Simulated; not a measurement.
Calculated with an electronic-structure code (gas phase, PBE0-D4/def2-TZVP geometries, no zero-point term in ΔE). CCSD(T)/CBS adds triple-zeta CCSD(T) − MP2 to the extrapolated MP2 energy (def2 sets, frozen cores). DFT in def2-TZVPP. B3LYP here is the variant with VWN-RPA as its local correlation; programs differ in this. HSE06 is defined as in plane-wave codes. Scalar relativity is left out up to krypton. Each species was taken in one conformer, which may not be the lowest.

`C=[CH][Zn][SiH3]` + `C=C(N)CN` → `N[CH2][Zn][SiH3]` + `C=CC(=C)N`  (formal exchange of groups at a Zn–C bond)

```csv
level,ΔE (kcal/mol),difference from CCSD(T)/CBS
revPBE-D4,2.6,-3.0
BLYP-D4,2.4,-3.2
B97M-V,3.7,-1.9
BLYP,2.3,-3.3
r2SCAN,3.6,-2.0
B3LYP,4.0,-1.6
HSE06,4.5,-1.1
RPA@PBE/def2-TZVPP,7.0,1.4
HF/def2-SVP,9.8,4.2
MP2/def2-SVP,8.3,2.7
CCSD(T)/def2-SVP,8.2,2.6
CCSD(T)/def2-TZVPP,6.6,1.0
MP2/def2-QZVPP,5.9,0.3
HF/CBS(def2),8.6,3.0
MP2/CBS(def2),5.5,-0.1
CCSD/CBS(def2),6.1,0.5
CCSD(T)/CBS,5.6,0
```

Largest T1 diagnostic among the species: 0.014.

At CCSD(T), def2-SVP lies +2.6 kcal/mol from the extrapolated value and def2-TZVPP +1.0 kcal/mol. From BLYP to BHLYP (50 % exact exchange), in def2-TZVPP and without D4, ΔE moves by +3.9 kcal/mol.

CCSD(T)/CBS has its own doubt, a few kJ/mol, so smaller differences from it don't rank the levels.

Wall-clock times of runs on species here (10 to 13 atoms): BLYP-D4/def2-TZVPP single point (4 runs), 1.4 to 1.8 s each; CCSD(T)/def2-TZVPP single point (2 runs), 66 s to 2.6 min each. They ran on 4 threads of AMD EPYC 7R43 or Arm Neoverse V2 (where recorded). Some hosts were shared with other jobs. The program was a development build.
